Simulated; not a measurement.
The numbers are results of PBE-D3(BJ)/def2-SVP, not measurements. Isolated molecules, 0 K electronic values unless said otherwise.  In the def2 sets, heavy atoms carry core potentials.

Reference species: Ga7N7H20 nanodot (neutral, multiplicity 1). All the nanodots here are model clusters: polar 14-atom cages cut from the zinc-blende lattice and terminated with hydrogen.

| Property | Value |
|---|---|
| dipole moment | 12.31 D |
| vertical ionisation energy (Delta-SCF) | 7.58 eV |
| LUMO | -1.32 eV |
| HOMO–LUMO gap | 4.17 eV |

After one change: the dipole moment decreases by 1.32 D; the vertical ionisation energy (Delta-SCF) falls by 0.16 eV; the LUMO falls by 0.84 eV; the HOMO–LUMO gap decreases by 0.70 eV.

Problem. What was changed between the two runs? The new species is one of these.
(A) C7Si7H20 nanodot
(B) In7P7H20 nanodot
(C) Ga7P7H20 nanodot
(D) B7N7H20 nanodot

Solution. B, In7P7H20 nanodot
